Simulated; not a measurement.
Reactions of dimethyl selenide.

Calculated with an electronic-structure code (gas phase, PBE0-D4/def2-TZVP geometries, no zero-point term in ΔE). CCSD(T)/CBS is the MP2 limit (def2-TZVPP, def2-QZVPP) plus CCSD(T) − MP2 in def2-TZVPP, frozen cores. This one scheme is used for every species. def2 core potentials past Kr. For Br, Ga, I, Se outer-core shells are correlated without core-valence functions, which leaves a few kJ/mol of doubt a bond. Scalar relativity is left out up to krypton. One conformer a species, not always the lowest.

Q: Order these by ΔE at CCSD(T)/CBS, lowest first. (Best estimate.)
A. `C[Se]C` + `[F][GaH2]` → `C[Se][GaH][F]` + CH₄
B. `C[Se]C` + `BF` → `C[Se]BF` + CH₄
C. `C[Se]C` + `NC=[Se]` → `CNC=[Se]` + `C[SeH]`
D. `C[Se]C` + HI → `CI` + `C[SeH]`
E. `C[Se]C` + `CC=N` → `C[Se]CC=N` + CH₄
F. `C[Se]C` + `N=C(O)O` → `COC(=N)O` + `C[SeH]`
G. `C[Se]C` + `COB(O)Br` → `COB(Br)OC` + `C[SeH]`
H. `C[Se]C` + SiH₄ → `C[Se][SiH3]` + CH₄

A: A (-160.0 kJ/mol), B (-125.9 kJ/mol), H (-107.3 kJ/mol), E (-13.8 kJ/mol), D (+2.3 kJ/mol), C (+14.5 kJ/mol), F (+42.0 kJ/mol), G (+53.9 kJ/mol).

Largest T1 diagnostic: 0.017, for `NC=[Se]`.

Wall times of runs on species here: PBE0-D4/def2-TZVP vibrational analysis (17 runs), 1.7 s to 4 min each. They ran on 2 to 4 threads of Arm Neoverse V1 or Arm Neoverse V2 (where recorded), plus one NVIDIA H100 GPU for one of the runs. Some shared hosts and GPUs; development build.
